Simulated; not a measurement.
Reaction (cleavage of the Si–Al bond): `[CH3][AlH][SiH](O)F` + CH₃SH → `CS[SiH](O)F` + `[CH3][AlH2]`

Computed with an electronic-structure code on PBE0-D4/def2-TZVP structures; ΔE is electronic, products minus reactants. CBS: MP2 limit from def2 TZ/QZ plus the TZ coupled-cluster correction, frozen cores. This one scheme is used for every species. Each species was taken in one conformer, which may not be the lowest.

`[CH3][AlH][SiH](O)F`:

Z-matrix (Å, degrees):
```
C
Al 1 1.956
H 1 1.097 2 109.7
H 1 1.092 2 112.8 3 -119.5
H 1 1.094 2 112.1 3 118.1
Si 2 2.482 1 118.6 3 -74.6
H 2 1.592 1 120.8 3 104.1
F 6 1.615 2 106.5 1 -86.6
O 6 1.648 2 113.1 1 33.3
H 6 1.486 2 118.2 1 154.4
H 9 0.958 6 117.8 2 -44.2
```

CH₃SH:

Cartesian coordinates in Å:
```
C -0.320 -0.084 -0.363
S 1.243 0.478 0.347
H -0.472 -1.151 -0.203
H -0.250 0.099 -1.435
H -1.164 0.481 0.031
H 0.963 0.176 1.624
```

`CS[SiH](O)F`:

```xyz
10

C    -1.810   -0.005    0.207
S    -0.401    1.138    0.353
Si    1.188   -0.214    0.032
O     2.554    0.626   -0.229
F     0.808   -1.131   -1.221
H    -2.709    0.598    0.328
H    -1.785   -0.759    0.993
H    -1.823   -0.481   -0.771
H     1.452   -1.139    1.147
H     2.526    1.367   -0.838
```

`[CH3][AlH2]`:

Z-matrix (Å, degrees):
```
C
Al 1 1.950
H 1 1.093 2 112.5
H 1 1.093 2 112.6 3 123.1
H 1 1.097 2 109.5 3 -118.4
H 2 1.590 1 120.6 3 29.8
H 2 1.590 1 120.6 3 -151.5
```

| level | ΔE (kJ/mol) |
| --- | --- |
| SCS-MP2/def2-QZVPP | -89.1 |
| HF/CBS(def2) | -86.6 |

(1) What does CCSD(T)/CBS give? (Best estimate.)

Largest T1 diagnostic among the species: 0.012.

## Answers

(1) Computed: -83.8 kJ/mol. The listed levels differ from it by -5.3, -2.8 kJ/mol.

From PBE to PBE0 (25 % exact exchange), in def2-TZVPP and without D4, ΔE moves by −5.9 kJ/mol. The D4 term adds −5.5 kJ/mol with B3LYP and −2.5 kJ/mol with PBE0; it sums over pairs of atoms, weighted by their polarisabilities, and B3LYP, whose exchange is more repulsive, gets the larger term.

CCSD(T)/CBS has its own doubt, a few kJ/mol and more with outer-core shells, so smaller differences from it don't rank the levels.

B3LYP here is the variant with VWN-RPA as its local correlation; programs differ in this.

Wall times of runs on species here (6 to 11 atoms): PBE0-D4/def2-TZVPP single point (4 runs), 0.35 to 2.9 s each on 2 to 4 threads; MP2/def2-QZVPP single point (2 runs), 16 to 18 s each on 4 threads; PBE0-D4/def2-TZVP relaxation (4 runs), 2.7 s to 2.3 min each on 2 to 4 threads; PBE0-D4/def2-TZVP vibrational analysis (3 runs), 7.5 s to 1.8 min each on 2 to 4 threads; CCSD(T)/def2-TZVPP single point (4 runs), 1.4 s to 2.3 min each on 2 to 4 threads; CCSD(T)/def2-QZVPP single point (2 runs), 14 s to 6.2 min each on 2 to 4 threads. They ran on various Arm Neoverse and Intel Xeon processors (where recorded). Some hosts were shared with other jobs. The program was a development build.
